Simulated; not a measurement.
One change: `FB(F)O[SiH3]` becomes `C[Se]B(F)F`.

PBE0-D4/def2-TZVP geometries, multiplicity 1. Each molecule was computed in one conformer, which needn't be the lowest.

Scalar relativity is left out up to krypton.

```tsv
property	`FB(F)O[SiH3]`
HOMO energy (ωB97M-V/def2-TZVPP) / eV	-11.95
HOMO energy (PBE0/def2-TZVPP) / eV	-9.67
LUMO energy (ωB97M-V/def2-TZVPP) / eV	1.35
HOMO–LUMO gap (B3LYP/def2-TZVPP) / eV	8.98
LUMO energy (B3LYP/def2-TZVPP) / eV	-0.48
HOMO–LUMO gap (PBE/def2-TZVPP) / eV	7.14
```

(1) Give the same properties after the change, and the shifts. (Estimate.)

## Answers

(1) Computed: 
```json
{"property": "HOMO energy (ωB97M-V/def2-TZVPP) / eV", "`C[Se]B(F)F`": "-9.43", "shift": "2.52"}
{"property": "HOMO energy (PBE0/def2-TZVPP) / eV", "`C[Se]B(F)F`": "-7.29", "shift": "2.38"}
{"property": "LUMO energy (ωB97M-V/def2-TZVPP) / eV", "`C[Se]B(F)F`": "1.73", "shift": "0.38"}
{"property": "HOMO–LUMO gap (B3LYP/def2-TZVPP) / eV", "`C[Se]B(F)F`": "6.78", "shift": "-2.20"}
{"property": "LUMO energy (B3LYP/def2-TZVPP) / eV", "`C[Se]B(F)F`": "-0.27", "shift": "0.21"}
{"property": "HOMO–LUMO gap (PBE/def2-TZVPP) / eV", "`C[Se]B(F)F`": "5.23", "shift": "-1.91"}
```

With PBE0 the HOMO rises by 2.38 eV and the LUMO rises by 0.23 eV, so the gap narrows by about 2.15 eV. PBE moves the HOMO by 2.09 eV and ωB97M-V by 2.52 eV.

B3LYP here is the variant with VWN-RPA as its local correlation; programs differ in this.

Spin–orbit coupling is left out; it splits and shifts lone-pair levels of the heavy atoms by tenths of an eV.

Positive LUMOs are unbound, so they and the gaps depend on the basis.

Wall times of runs on species here (8 atoms): PBE0-D4/def2-TZVPP single point (2 runs), 1.7 to 2.3 s each; B97M-V/def2-TZVPP single point (2 runs), 4.2 to 7.5 s each; wB97M-V/def2-TZVPP single point (2 runs), 6.5 to 9 s each; PBE0-D4/def2-TZVP relaxation (2 runs), 24 to 98 s each; PBE0-D4/def2-TZVP vibrational analysis (2 runs), 67 s to 1.8 min each. They ran on 2 to 4 threads of Arm Neoverse V1 (where recorded). Some hosts were shared, so the times are rough. The program was a development build.
